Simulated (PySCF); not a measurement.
## Sm(II) with different ligands

Computed with PySCF 2.14.0, PBE0, def2-SVP on the ligands, density fitting, scalar-relativistic core potentials, no spin-orbit coupling, vacuum. The metal has lcecp-0-SVP with ECP52. Each complex is relaxed within the symmetry of a template of the same shape. Distances are means of the shortest metal–ligand contacts, charges and spins Mulliken's; removal energies are rigid, with the ligand's formal charge and no counterpoise, so too large; for an anion taken off a cation in vacuum most of it is the attraction of opposite charges, and multiply charged cations can part far more cheaply with an electron moved from ligand to metal. lcecp potentials hold a fixed number of 4f electrons in the core, out of states, spins and gaps. Ligands: NC cyanide bound by N.

```csv
complex,point group,M–first ligand (Å),charge on M (e),removal of one first-named ligand (eV),"strongest infrared band, degenerate modes summed (cm⁻¹)",unstable modes (below −25 cm⁻¹)
[Sm(NC)3]−,D3h,2.481,0.89,3.69,2179,0
[Sm(CH3)3]−,C3,2.724,0.69,3.58,–,3 (soft)
[Sm(SH)3]−,C3h,2.864,0.42,3.77,229,0
[Sm(OH)3]−,D3h,2.280,0.55,4.69,233,0
[Sm(CN)3]−,D3h,2.644,0.82,3.58,261,0
```

Problem. What does the calculation give for [Sm(NH2)3]−?

Solution. point group: C2, M–first ligand (Å): 2.444, charge on M (e): 0.42, removal of one first-named ligand (eV): 4.35, strongest infrared band, degenerate modes summed (cm⁻¹): 376, unstable modes (below −25 cm⁻¹): 0.
```xyz
10

Sm   -0.0051   -0.0088    0.0000
N     2.4304    0.0093    0.2019
H     3.0758   -0.7802    0.3093
H     3.0537    0.8225    0.2404
N    -1.2070    2.1098   -0.1996
H    -0.8144    3.0562   -0.2362
H    -2.2133    2.2740   -0.3077
N    -1.2274   -2.1259   -0.0023
H    -0.8535   -3.0784   -0.0633
H    -2.2393   -2.2785    0.0576
```

Members with unstable modes aren't minima as they stand: saddle points kept by symmetry or, where the modes are soft, flat surfaces and noise. Moved off a saddle point of the template and relaxed again: [Sm(CH3)3]−, [Sm(SH)3]−, [Sm(NH2)3]−. One start shape was tried for each, so a minimum needn't be the lowest isomer.

Timing: 24 timed runs behind this (inputs of 7 to 13 atoms) took 0.5 s to 3.1 min of wall time each (median 23 s), on 2 threads of various AMD EPYC and Arm Neoverse processors. The hosts were shared, so the times are rough.
